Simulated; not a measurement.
Values are calculated unless marked as measured or tabulated.
Species: the lawrencium ion Lr78+. Configuration: [Ar] 3d7. Level of theory: Dirac Kohn-Sham, BLYP, spin-unpolarised, spherical densities, finite nucleus; open shells are shared between the two j in proportion to 2j + 1; Fermi nuclear charge, rms radius 5.95 fm (estimated from 0.836 A^(1/3) + 0.57 fm) (a radial shooting solver on a logarithmic mesh with Libxc functionals).

Spin-orbit splittings of the eigenvalues, e(l+1/2) - e(l-1/2), with zeta = 2 splitting/(2l+1) and mean radii in bohr:

| shell | occ. | splitting (eV) | zeta (eV) | <r> j=l-1/2 | <r> j=l+1/2 |
|---|---|---|---|---|---|
| 2p | 6 | 6891 | 4594 | 0.03717 | 0.04888 |
| 3p | 6 | 1756 | 1171 | 0.1112 | 0.1302 |
| 3d | 7 | 341.7 | 136.7 | 0.1108 | 0.1162 |

The run behind this needed 0.08 s on one thread (processor not recorded).
